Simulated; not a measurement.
Computed with an electronic-structure code on PBE0-D4/def2-TZVP structures; ΔE is electronic, products minus reactants. CCSD(T)/CBS adds triple-zeta CCSD(T) − MP2 to the extrapolated MP2 energy (def2 sets, frozen cores). Double bonds are as drawn, so ΔE can hold a change between cis and trans. Functionals use def2-TZVPP. B3LYP here is the variant with VWN-RPA as its local correlation; programs differ in this. One conformer a species, not always the lowest.

Consider the formal exchange of groups at a C–C bond: `N/[C]([AlH2])=C\C=O` + `F/C=C/F` → `O=C/C(F)=C/F` + `C=[C](N)[AlH2]`.

`N/[C]([AlH2])=C\C=O`:

Z-matrix (Å, degrees):
```
N
C 1 1.355
H 1 1.002 2 120.5
H 1 1.005 2 122.9 3 -179.6
Al 2 1.964 1 120.2 3 -0.2
C 2 1.368 1 125.2 3 179.8
H 5 1.589 2 117.4 1 0.3
H 5 1.578 2 118.5 1 -179.7
C 6 1.444 2 126.1 1 -0.1
H 6 1.086 2 118.6 1 179.9
O 9 1.212 6 124.9 2 -180.0
H 9 1.115 6 116.3 2 0.0
```

`F/C=C/F`:

Cartesian coordinates in Å:
```
F 0.686 -0.571 -1.520
C 0.546 -0.297 -0.221
C -0.546 0.297 0.221
F -0.686 0.571 1.520
H 1.382 -0.597 0.397
H -1.382 0.597 -0.397
```

`O=C/C(F)=C/F`:

Z-matrix (Å, degrees):
```
C
C 1 1.469
O 1 1.203 2 124.3
H 1 1.109 2 113.4 3 -180.0
C 2 1.330 1 122.7 3 0.0
F 2 1.333 1 115.5 3 -180.0
F 5 1.317 2 122.5 1 -180.0
H 5 1.082 2 121.7 1 0.0
```

`C=[C](N)[AlH2]`:

Z-matrix (Å, degrees):
```
C
C 1 1.348
H 1 1.090 2 122.9
H 1 1.083 2 120.6 3 179.2
N 2 1.380 1 123.0 3 -2.8
Al 2 1.946 1 113.7 3 179.3
H 5 1.004 2 117.8 1 159.5
H 5 1.009 2 117.9 1 16.9
H 6 1.583 2 117.9 1 3.6
H 6 1.592 2 120.2 1 -175.0
```

```tsv
level	ΔE (kcal/mol)	difference from CCSD(T)/CBS
PBE-D4	3.3	1.1
r2SCAN-D4	2.7	0.5
PBE0-D4	3.1	0.9
B3LYP-D4	3.3	1.1
ωB97X-V	2.1	-0.1
ωB97M-V	2.0	-0.2
B2PLYP	2.9	0.7
PBE	3.1	0.9
r2SCAN	2.6	0.4
PBE0	2.9	0.7
B3LYP	3.2	1.0
HF/def2-TZVPP	2.0	-0.2
MP2/def2-TZVPP	2.5	0.3
SCS-MP2/def2-TZVPP	2.2	0.0
CCSD/def2-TZVPP	1.9	-0.3
CCSD(T)/def2-TZVPP	2.0	-0.2
HF/def2-QZVPP	2.0	-0.2
MP2/def2-QZVPP	2.6	0.4
SCS-MP2/def2-QZVPP	2.3	0.1
HF/CBS(def2)	2.0	-0.2
MP2/CBS(def2)	2.7	0.5
CCSD/CBS(def2)	2.1	-0.1
CCSD(T)/CBS	2.2	0
```

Largest T1 diagnostic among the species: 0.016.

CCSD(T)/CBS has its own doubt, a few kJ/mol and more with outer-core shells, so smaller differences from it don't rank the levels.

Wall times of runs on species here (6 to 12 atoms): PBE-D4/def2-TZVPP single point (4 runs), 0.55 to 3.5 s each; B3LYP-D4/def2-TZVPP single point (4 runs), 0.85 to 6.5 s each; B97M-V/def2-TZVPP single point (2 runs), 1.4 to 12 s each; wB97M-V/def2-TZVPP single point (4 runs), 1.8 to 15 s each; PBE0-D4/def2-TZVP relaxation (4 runs), 4.5 to 34 s each; CCSD(T)/def2-TZVPP single point (4 runs), 8 s to 4.9 min each. They ran on 2 to 4 threads of Arm Neoverse V1 or Intel Xeon Platinum 8488C. The hosts were shared, and the program was a development build.
